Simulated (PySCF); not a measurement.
# Ions at one geometry of [Pb(CCH)2]2+

PySCF 2.14.0, RKS BP86, Pb def2-SVP with ECP60, C def2-SVP, H def2-SVP; non-relativistic Hamiltonian with scalar-relativistic core potentials where named; density fitting; no spin-orbit coupling; singlets restricted, open shells unrestricted. The geometry is relaxed for charge +2, singlet, vacuum:

```xyz
7

Pb    0.0000    0.0000    0.0000
C     0.0000    0.0000    1.9975
C     0.0000    0.0000    3.2338
H     0.0000    0.0000    4.3343
C     0.0000    0.0000   -1.9975
C     0.0000    0.0000   -3.2338
H     0.0000    0.0000   -4.3343
```

Energies count from the relaxed state; an electron taken off or put on is at rest in vacuum. Charges and spins are Mulliken's.

```json
{"state": "charge +2, singlet, vacuum", "energy (eV)": "0.00", "spin squared": "0.00", "charge on Pb1 (e)": "1.10", "spin on Pb1 (e)": "0.00", "dipole about the centre of mass (D)": "0.00"}
{"state": "charge +3, doublet, vacuum", "energy (eV)": "20.88", "spin squared": "0.76", "charge on Pb1 (e)": "1.34", "spin on Pb1 (e)": "-0.07", "dipole about the centre of mass (D)": "0.01"}
```

Task: What does the state charge +1, doublet, vacuum give?

Result: energy (eV) -12.10, spin squared 0.76, charge on Pb1 (e) 0.58, spin on Pb1 (e) 0.75, dipole about the centre of mass (D) 0.00.

With an electron taken off (doublet) the charges change, summed by element, by Pb +0.23 e, C +0.64 e, H +0.13 e. The vertical ionisation energy is 20.88 eV, against −ε(HOMO) = 18.04 eV of the relaxed state. The level lies 2.8 eV too high, as is usual for semilocal functionals and global hybrids, which keep a self-interaction error.

With an electron put on (doublet) the charges change, summed by element, by Pb -0.53 e, C -0.34 e, H -0.13 e. The vertical electron affinity is 12.10 eV, against −ε(LUMO) = 14.78 eV of the relaxed state.

Open shells may have lower solutions than those found.

Timing: the PySCF run behind this (7 atoms in its input) took 15 s of wall time on 2 threads of Arm Neoverse V1. The host was shared with other jobs.
